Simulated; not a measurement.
Calculated with an electronic-structure code (gas phase, PBE0-D4/def2-TZVP geometries, no zero-point term in ΔE). CBS: MP2 limit from def2 TZ/QZ plus the TZ coupled-cluster correction, frozen cores. DFT in def2-TZVPP. B3LYP here is the variant with VWN-RPA as its local correlation; programs differ in this. Scalar relativity is left out up to krypton. One conformer a species, not always the lowest.

Consider the formal exchange of groups at a Zn–C bond: `CC[C](=O)[ZnH]` + `FC([SiH3])S` → `F[CH]([SiH3])[ZnH]` + `CCC(=O)S`.

`CC[C](=O)[ZnH]`:

Cartesian coordinates in Å:
```
C -0.617 -1.165 0.398
C -0.903 0.305 0.136
C 0.360 1.131 0.084
O 0.471 2.159 0.715
Zn 1.978 0.643 -0.998
H -1.532 -1.757 0.352
H -0.172 -1.310 1.385
H 0.075 -1.576 -0.343
H -1.572 0.734 0.888
H -1.385 0.417 -0.844
H 3.297 0.418 -1.774
```

`FC([SiH3])S`:

Z-matrix (Å, degrees):
```
C
Si 1 1.900
S 1 1.790 2 111.9
F 1 1.390 2 109.9 3 -125.3
H 1 1.095 2 111.0 3 116.2
H 2 1.485 1 110.0 3 174.0
H 2 1.485 1 107.8 3 54.0
H 2 1.483 1 108.4 3 -65.4
H 3 1.345 1 97.3 2 -44.0
```

`F[CH]([SiH3])[ZnH]`:

Cartesian coordinates in Å:
```
F -1.198 1.499 0.375
C -0.762 0.173 0.140
Si 0.650 0.166 -1.099
Zn -0.290 -0.632 1.882
H -1.611 -0.374 -0.289
H 1.841 0.863 -0.542
H 1.001 -1.266 -1.325
H 0.295 0.799 -2.398
H 0.073 -1.227 3.255
```

`CCC(=O)S`:

Z-matrix (Å, degrees):
```
C
C 1 1.514
H 1 1.091 2 110.3
H 1 1.091 2 111.0 3 120.3
H 1 1.091 2 111.0 3 -120.3
C 2 1.508 1 112.9 3 180.0
H 2 1.096 1 111.6 3 58.9
H 2 1.096 1 111.6 3 -58.9
S 6 1.793 2 112.6 1 -179.9
O 6 1.197 2 124.8 1 0.1
H 9 1.342 6 93.9 2 -180.0
```

| level | ΔE (kJ/mol) | difference from CCSD(T)/CBS |
| --- | --- | --- |
| PBE0-D4 | -46.1 | -5.3 |
| B3LYP-D4 | -43.6 | -2.8 |
| ωB97X-V | -42.6 | -1.8 |
| PBE0 | -46.5 | -5.7 |
| MP2/def2-TZVPP | -46.5 | -5.7 |
| SCS-MP2/def2-TZVPP | -43.5 | -2.7 |
| CCSD/def2-TZVPP | -40.7 | 0.1 |
| HF/def2-QZVPP | -39.0 | 1.8 |
| SCS-MP2/def2-QZVPP | -42.8 | -2.0 |
| HF/CBS(def2) | -38.9 | 1.9 |
| CCSD(T)/CBS | -40.8 | 0 |

Largest T1 diagnostic among the species: 0.016.

Wall times of runs on species here (9 to 11 atoms): PBE0-D4/def2-TZVPP single point (4 runs), 2.4 to 3.6 s each on 2 to 4 threads, plus one NVIDIA H100 GPU for one of the runs; wB97X-V/def2-TZVPP single point (4 runs), 2.5 to 11 s each on 2 to 4 threads, plus one NVIDIA H100 GPU for one of the runs; PBE0-D4/def2-TZVP relaxation (4 runs), 18 to 40 s each on 2 to 4 threads, plus one NVIDIA H100 GPU for one of the runs; PBE0-D4/def2-TZVP vibrational analysis (2 runs), 2.2 to 2.3 min each on 2 to 4 threads. They ran on various AMD EPYC and Arm Neoverse processors (where recorded). Some hosts and some GPUs were shared, and the program was a development build.
